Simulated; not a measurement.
`C[CH2][AlH][SH]` + `CB[Se]CF` → `CB[Se][AlH][SH]` + `CCCF`  (formal exchange of groups at the Al–C bond)

Program: an electronic-structure code. Geometries: PBE0-D4/def2-TZVP. ΔE: electronic, gas phase. CCSD(T)/CBS adds triple-zeta CCSD(T) − MP2 to the extrapolated MP2 energy (def2 sets, frozen cores). DFT in def2-TZVPP. B3LYP here is the variant with VWN-RPA as its local correlation; programs differ in this. For Se outer-core shells are correlated without core-valence functions, which leaves a few kJ/mol of doubt a bond. Scalar relativity is left out up to krypton. Each species was taken in one conformer, which may not be the lowest. Close contacts that the SMILES don't draw, and that count in the energies: H···Al 1.94 Å in `CB[Se][AlH][SH]`.

| level | ΔE (kJ/mol) | difference from CCSD(T)/CBS |
| --- | --- | --- |
| r2SCAN-D4 | -149.8 | 1.7 |
| PBE0-D4 | -150.5 | 1.0 |
| B3LYP-D4 | -135.6 | 15.9 |
| ωB97X-V | -143.8 | 7.7 |
| ωB97M-V | -144.4 | 7.1 |
| B2PLYP | -140.2 | 11.3 |
| PBE | -139.8 | 11.7 |
| PBE0 | -148.7 | 2.8 |
| B3LYP | -132.4 | 19.1 |
| HF/def2-TZVPP | -142.1 | 9.4 |
| MP2/def2-TZVPP | -152.6 | -1.1 |
| SCS-MP2/def2-TZVPP | -147.0 | 4.5 |
| HF/def2-QZVPP | -141.5 | 10.0 |
| MP2/def2-QZVPP | -154.9 | -3.4 |
| HF/CBS(def2) | -141.4 | 10.1 |
| MP2/CBS(def2) | -156.9 | -5.4 |
| CCSD(T)/CBS | -151.5 | 0 |

Largest T1 diagnostic among the species: 0.013.

In def2-TZVPP, CCSD(T) changes the Hartree–Fock value by −5.1 kJ/mol (the triples alone add −1.2 kJ/mol) and MP2 changes it by −10.6 kJ/mol. From PBE to PBE0 (25 % exact exchange), in def2-TZVPP and without D4, ΔE moves by −8.9 kJ/mol. The D4 term adds −3.2 kJ/mol with B3LYP and −1.8 kJ/mol with PBE0; it sums over pairs of atoms, weighted by their polarisabilities, and B3LYP, whose exchange is more repulsive, gets the larger term.

CCSD(T)/CBS has its own doubt, a few kJ/mol and more with outer-core shells, so smaller differences from it don't rank the levels.

Wall times of runs on species here (11 atoms): PBE0-D4/def2-TZVPP single point (4 runs), 1.7 to 8.5 s each; B3LYP-D4/def2-TZVPP single point (4 runs), 2.3 to 13 s each; B97M-V/def2-TZVPP single point (2 runs), 4 to 26 s each; wB97M-V/def2-TZVPP single point (4 runs), 4.8 to 32 s each; PBE0-D4/def2-TZVP relaxation (4 runs), 10 to 72 s each; CCSD(T)/def2-TZVPP single point (4 runs), 36 s to 7.1 min each. They ran on 2 to 4 threads of Arm Neoverse V1 or Intel Xeon Platinum 8175M (where recorded). Some hosts were shared, and the program was a development build.
